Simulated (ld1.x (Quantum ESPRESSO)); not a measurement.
**rhenium (Re): excitation energies, all-electron against ultrasoft**

rhenium, ultrasoft, made with ld1.x (Quantum ESPRESSO) 7.5 (PBEsol, scalar-relativistic). Core [Kr] 4d10 4f14 5s2, reference 5p6 5d5 6s1.5 6p0.5. Waves: 6s (bound): rcut 2.00, rcutus 2.30 bohr; 6s channel at 3.35 Ry: rcut 2.00, rcutus 2.30 bohr; 5p (bound): rcut 1.60, rcutus 1.80 bohr; 6p (bound): rcut 1.60, rcutus 1.80 bohr; 5d (bound): rcut 1.30, rcutus 1.75 bohr; 5d channel at 1.55 Ry: rcut 1.30, rcutus 1.75 bohr; 5f channel at -0.15 Ry: rcut 1.95, rcutus 2.25 bohr; 5f channel at 0.15 Ry: rcut 1.95, rcutus 2.25 bohr. Local part: all-electron potential smoothed inside 1.90 bohr (lloc = -2). Core correction: Bessel-smoothed model core inside 1.75 bohr. Augmentation charge: built from norm-conserving waves at rcut, not smoothed further.

Energies are relative to the spin-unpolarised reference configuration 5p6 5d5 6s1.5 6p0.5; without spin polarisation the order of configurations can differ from experiment. Not all tests gave a result: test run stopped at test 7 of 7 (negative rho).

Its overlap operator is not positive definite in a basis up to 400 Ry (lowest eigenvalue d -15.49), so the file is unfit for use: the generalised eigenproblem breaks down once the basis is large enough, and its test numbers describe a broken file.

| valence configuration | charge | ΔE all-electron (eV) | error AE − PS (meV) |
| --- | --- | --- | --- |
| 5p6 5d5 6s2 6p0 | 0 | -2.383 | +311 |
| 5p6 5d5 6s1 6p0 | +1 | 6.909 | +307 |
| 5p6 5d5 6s0 6p0 | +2 | 23.253 | +291 |
| 5p6 5d5 6s0 6p1 | +1 | 12.781 | -807 |
| 5p6 5d6 6s0 6p0 | +1 | 7.050 | +275 |
| 5p6 5d5 6s0 6p2 | 0 | 7.579 | -1258 |

A Bessel basis up to 400 Ry misses an occupied level by 0.69 Ry, so cutoffs and ghosts were not judged.  The potential misses its own reference levels by up to 0.4 eV.

Time and hardware: the calculation behind this took 2.6 s (wall time) on one thread (processor not recorded).
